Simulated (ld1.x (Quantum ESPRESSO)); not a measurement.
# Fe: PAW pseudisation with PBE, scalar-relativistic reference atom.

Fe (Z = 26), PAW, made with ld1.x (Quantum ESPRESSO) 7.5 (PBE, scalar-relativistic). Core [Ne], reference 3s2 3p6 3d6 4s2 4p0. Waves: 3s (bound): rcut 1.20, rcutus 1.40 bohr; 4s (bound): rcut 1.20, rcutus 1.40 bohr; 3p (bound): rcut 1.30, rcutus 1.65 bohr; 4p (bound, empty): rcut 1.30, rcutus 1.65 bohr; 3d (bound): rcut 1.30, rcutus 1.70 bohr; 3d channel at -0.2 Ry: rcut 1.30, rcutus 1.70 bohr. Local part: all-electron potential smoothed inside 1.50 bohr (lloc = -2). Core correction: Bessel-smoothed model core inside 1.25 bohr. Augmentation charge: BESSEL, radius 1.20 bohr.

**Question.** Does the generator finish with these settings?

**Answer.** Yes, a potential is produced and its reference levels are reproduced.

**Question.** Estimate the cutoffs (Ry, on a coarse ladder) from which the occupation-weighted sum of valence levels, in a spherical-Bessel basis at the reference potential, stays within 10 and 1 mRy of its value at 400 Ry.

**Answer.** 45 Ry and 80 Ry.

**Question.** What does a ghost test show?

**Answer.** No extra level below or beside the all-electron valence levels (s, p, d, f tested).

**Question.** Is the overlap operator S = 1 + Σ q|β⟩⟨β| positive definite (Bessel basis up to 400 Ry)?

**Answer.** Yes: its lowest eigenvalue is 0.08 (p channel).

**Question.** Which valence shell sets the plane-wave cutoff?

**Answer.** 4s: its level needs 50 Ry to come within 1 mRy, against 40 Ry for 3d.

Its largest configuration-test error is -3.3 meV (3s2 3p6 3d6 4s0 4p0). 3 of 7 tests not solved or not reliable. Not counted: 3s2 3p6 3d5 4s0 4p0 (solver errors, printed error -2379 eV); 3s2 3p5 3d6 4s2 4p0 (solver errors, printed error -2644 eV); 3s2 3p6 3d4 4s0 4p0 (solver errors, printed error -2155 eV).

Cost: the calculation behind this took 2.9 s (wall time) on one thread (processor not recorded).
